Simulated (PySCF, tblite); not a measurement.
One entry of a table of gas-phase calculations, keyed by method. Lists by class give the value and the number of equivalent atoms.

```json
{
 "formula": "C7H15PSi",
 "smiles": "CC#C[C@@H](CC)[Si@@H](C)P",
 "charge": 0,
 "multiplicity": 1,
 "geometry_level": "GFN2-xTB",
 "electronic_structure_code": "PySCF",
 "results": {
  "GFN2-xTB geometry": {
   "point_group": "C1",
   "rotational_constants_GHz": [1.227, 0.735, 0.581]
  },
  "PBE0/pcSseg-1 ground state and GIAO shieldings, non-relativistic": {
   "dipole_D": 0.94,
   "homo_eV": -6.88,
   "lumo_eV": 0.65,
   "shift_vs_computed_TMS_C_by_class_ppm": [
    [86.9, 1],
    [85.3, 1],
    [27.0, 1],
    [22.4, 1],
    [16.5, 1],
    [4.9, 1],
    [-2.8, 1]
   ],
   "shift_vs_computed_TMS_H_by_class_ppm": [
    [4.94, 1],
    [2.03, 3],
    [1.72, 1],
    [1.33, 1],
    [1.24, 1],
    [1.21, 3],
    [1.17, 2],
    [0.23, 3]
   ],
   "shielding_other_nuclei_by_class_ppm": [
    ["Si", 361.1, 1],
    ["P", 631.8, 1]
   ]
  },
  "GFN2-xTB harmonic vibrations, gas phase": {
   "strongest_ir_bands_cm-1_km_per_mol_modes": [
    [574.5, 170.6, 1],
    [820.8, 109.5, 1],
    [830.1, 147.9, 1],
    [2143.0, 296.5, 1],
    [2304.5, 92.4, 1],
    [2386.4, 153.4, 1]
   ],
   "zpe_kcal_per_mol": 120.6
  }
 }
}
```

A dipole of 0.94 D is allowed in C1, and pure rotational transitions are dipole-allowed. The zero-point energy, half the sum of the 66 harmonic wavenumbers, equals 42160 cm⁻¹ or 504 kJ/mol. The rotational constants make it an asymmetric top with κ = (2B − A − C)/(A − C) = -0.52, nearer the prolate limit (−1). With B = h/(8π²I), that is 505.379 GHz u Å² over I, the principal moments of inertia are 411.9, 687.4 and 869.7 u Å² (most abundant isotopes); the inertial defect Ic − Ia − Ib is -229.6 u Å² (zero for a rigid planar frame, negative otherwise).

 NMR classes are plain means over equivalent atoms (diastereotopic ones count apart unless rotation or inversion swaps them), as if these changed places fast; in this geometry the members of some classes differ.

For the NMR shielding job (PBE0/pcSseg-1), the run took 58 s on an Arm Neoverse V2 with one thread, shared host with 192 logical CPUs at a one-minute load of 48, and the process peaked at 1.1 GiB of memory.

Shape of the structure used: `[CH3:1][C:2]#[C:3][C@@H:4]([CH2:5][CH3:6])[Si@@H:7]([CH3:8])[PH2:9]`: C3–C4–C5–C6 -61°, C3–C4–Si7–C8 176°, H–P9–Si7–C4 54°, H–P9–Si7–C4 147°.

One conformer stands for the species.
